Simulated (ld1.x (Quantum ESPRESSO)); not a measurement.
## PBE TM dataset for manganese, fully relativistic all-electron reference.

Input for ld1.x (Quantum ESPRESSO) 7.5:

```
&input
   title='Mn', zed=25., rel=2, dft='PBE', iswitch=3,
   config='[Ar] 3d5 4s2 4p0', rel_dist='average',
   nld=5, rlderiv=3.75, eminld=-2.0, emaxld=5.0, deld=0.02
 /
 &inputp
   pseudotype=2, tm=.true., lloc=-1, rcloc=2.40,
   nlcc=.true., rcore=1.55,
   file_pseudopw='Mn.UPF', file_wfcaegen='ae.wfc', file_wfcncgen='nc.wfc', file_beta='beta', file_chi='chi'
 /
3
4S  1  0   2.00   0.00  2.60  2.60  0.0
4P  2  1   0.00   0.00  3.45  3.45  0.0
3D  3  2   5.00   0.00  1.90  1.90  0.0
 &test
   configts(1)='3d5 4s2 4p0'
 /
```

Command:

```bash
ld1.x < Mn.in > Mn.out
```

The program printed (shortened: banner, matrices, multipoles, cross overlaps and the repeated all-electron block are left out):

```
Program LD1 v.7.5
     --------------------------- All-electron run ----------------------------

     Mn
     dirac relativistic calculation

     atomic number is 25.00
     dft =PBE   lsd =0 sic =0 latt =0  beta=0.20 tr2=1.0E-14
     Exchange-correlation= PBE
                           (   1   4   3   4   0   0   0)
     mesh =1187 r(mesh) = 100.09544 a.u. xmin = -7.00 dx = 0.01250
     1 Ry =  13.60569312 eV, c = 137.03599908

     n l j   nl                  e(Ry)          e(Ha)          e(eV)
     Spin orbit split results
     1 0 0.5 1S 1( 2.00)      -472.4669      -236.2334     -6428.2392
     2 0 0.5 2S 1( 2.00)       -54.6644       -27.3322      -743.7468
     2 1 0.5 2P 1( 2.00)       -46.8165       -23.4083      -636.9713
     2 1 1.5 2P 1( 4.00)       -46.0499       -23.0250      -626.5414
     3 0 0.5 3S 1( 2.00)        -6.3107        -3.1553       -85.8609
     3 1 0.5 3P 1( 2.00)        -4.0742        -2.0371       -55.4317
     3 1 1.5 3P 1( 4.00)        -3.9808        -1.9904       -54.1614
     3 2 1.5 3D 1( 2.00)        -0.5029        -0.2514        -6.8423
     3 2 2.5 3D 1( 3.00)        -0.4942        -0.2471        -6.7243
     4 0 0.5 4S 1( 2.00)        -0.3753        -0.1877        -5.1064
     4 1 0.5 4P 1( 0.00)        -0.1027        -0.0513        -1.3968
     4 1 1.5 4P 1( 0.00)        -0.0998        -0.0499        -1.3575
     Averaged results
     1 0     1S 1( 2.00)      -472.4669      -236.2334     -6428.2392
     2 0     2S 1( 2.00)       -54.6644       -27.3322      -743.7468
     2 1     2P 1( 6.00)       -46.3055       -23.1527      -630.0180
     3 0     3S 1( 2.00)        -6.3107        -3.1553       -85.8609
     3 1     3P 1( 6.00)        -4.0119        -2.0060       -54.5848
     3 2     3D 1( 5.00)        -0.4977        -0.2488        -6.7715
     4 0     4S 1( 2.00)        -0.3753        -0.1877        -5.1064
     4 1     4P 1( 0.00)        -0.1007        -0.0504        -1.3706

     final scf error:  1.3E-15 reached in  30 iterations

     Etot =   -2316.634342 Ry,   -1158.317171 Ha,  -31519.415932 eV

     Ekin =    2346.319958 Ry,    1173.159979 Ha,   31923.309322 eV
     Encl =   -5534.502540 Ry,   -2767.251270 Ha,  -75300.743143 eV
     Eh   =     975.459179 Ry,     487.729589 Ha,   13271.798238 eV
     Exc  =    -103.910939 Ry,     -51.955470 Ha,   -1413.780349 eV

     normalization and overlap integrals

     s(1S/1S) =  1.000000  <r> =   0.0609  <r2> =    0.0050  r(max) =   0.0400
     s(2S/2S) =  1.000000  <r> =   0.2792  <r2> =    0.0922  r(max) =   0.2331
     s(2P/2P) =  1.000000  <r> =   0.2451  <r2> =    0.0740  r(max) =   0.1861
     s(2P/2P) =  1.000000  <r> =   0.2480  <r2> =    0.0756  r(max) =   0.1885
     s(3S/3S) =  1.000000  <r> =   0.8514  <r2> =    0.8370  r(max) =   0.7361
     s(3P/3P) =  1.000000  <r> =   0.8981  <r2> =    0.9519  r(max) =   0.7454
     s(3P/3P) =  1.000000  <r> =   0.9072  <r2> =    0.9713  r(max) =   0.7547
     s(3D/3D) =  1.000000  <r> =   1.2193  <r2> =    2.0143  r(max) =   0.7642
     s(3D/3D) =  1.000000  <r> =   1.2261  <r2> =    2.0387  r(max) =   0.7642
     s(4S/4S) =  1.000000  <r> =   3.0942  <r2> =   11.1387  r(max) =   2.5058
     s(4P/4P) =  1.000000  <r> =   4.5013  <r2> =   24.3436  r(max) =   3.3825
     s(4P/4P) =  1.000000  <r> =   4.5528  <r2> =   24.9012  r(max) =   3.4251

     ------------------------ End of All-electron run ------------------------

     --------------------- Generating NC pseudopotential ---------------------

      Generating local potential from pseudized AE potential:
      Matching radius rcloc =   2.4000

      Local pseudo, rcloc= 2.414 Estimated cut-off energy=     4.14 Ry

      Computing core charge for nlcc:

       r > 1.56 : true rho core
       r < 1.56 : rho core = a sin(br)/r    a=   2.30  b=   1.75

      Integrated core pseudo-charge :   2.59

     Fully relativistic calculation: |psi|^2

     Wfc 4S LC norm =  0.99997165 SC norm =  0.00002742 missing  0.00000093

     Wfc 4P LC norm =  0.99998670 SC norm =  0.00001323 missing  0.00000007

     Wfc 4P LC norm =  0.99998700 SC norm =  0.00001098 missing  0.00000202

     Wfc 3D LC norm =  0.99983517 SC norm =  0.00016483 missing  0.00000001

     Wfc 3D LC norm =  0.99983639 SC norm =  0.00016349 missing  0.00000011

      Wfc   4S  rcut= 2.602  Using Troullier-Martins method

      Wfc   4P  rcut= 3.425  Using Troullier-Martins method

      Wfc   4P  rcut= 3.425  Using Troullier-Martins method

      Wfc   3D  rcut= 1.880  Using Troullier-Martins method

      Wfc   3D  rcut= 1.880  Using Troullier-Martins method

     ------------------- End of pseudopotential generation -------------------

     Computing logarithmic derivative in   3.76179
     Computing logarithmic derivative in   3.76179
     Computing the partial wave expansion
     R is outside the sphere for l=    0 j= 0.50
     R is outside the sphere for l=    1 j= 0.50
     R is outside the sphere for l=    1 j= 1.50
     R is outside the sphere for l=    2 j= 1.50
     R is outside the sphere for l=    2 j= 2.50

     ---------------------- Testing the pseudopotential ----------------------

     Mn
     dirac relativistic calculation

     atomic number is 25.00   valence charge is  7.00
     dft =PBE   lsd =0 sic =0 latt =0  beta=0.20 tr2=1.0E-14
     mesh =1187 r(mesh) = 100.09544 xmin = -7.00 dx = 0.01250

     n l  j  nl             e AE (Ry)       e PS (Ry)    De AE-PS (Ry)
     3 2 1.5 3D   1( 2.00)       -0.50290       -0.50290       -0.00000
     3 2 2.5 3D   1( 3.00)       -0.49423       -0.49423        0.00000
     1 0 0.5 4S   1( 2.00)       -0.37531       -0.37532        0.00000
     2 1 0.5 4P   1( 0.00)       -0.10266       -0.10266       -0.00000
     2 1 1.5 4P   1( 0.00)       -0.09977       -0.09977        0.00000

     eps = 2.6E-16  iter =  9

     Etot =   -2316.634342 Ry,   -1158.317171 Ha,  -31519.415932 eV
     Etotps =   -31.030206 Ry,     -15.515103 Ha,    -422.187455 eV

     Ekin =      44.422194 Ry,      22.211097 Ha,     604.394746 eV
     Encl =     -60.831239 Ry,     -30.415620 Ha,    -827.651174 eV
     Ehrt =      26.680862 Ry,      13.340431 Ha,     363.011620 eV
     Ecxc =      -9.761210 Ry,      -4.880605 Ha,    -132.808021 eV
     (Ecc =      -2.275318 Ry,      -1.137659 Ha,     -30.957280 eV)
     Epseu=     -31.540813 Ry,     -15.770407 Ha,    -429.134626 eV

     ---------------------- End of pseudopotential test ----------------------
```

Generation and configuration tests took about 2.1 s on one core of a shared server CPU.
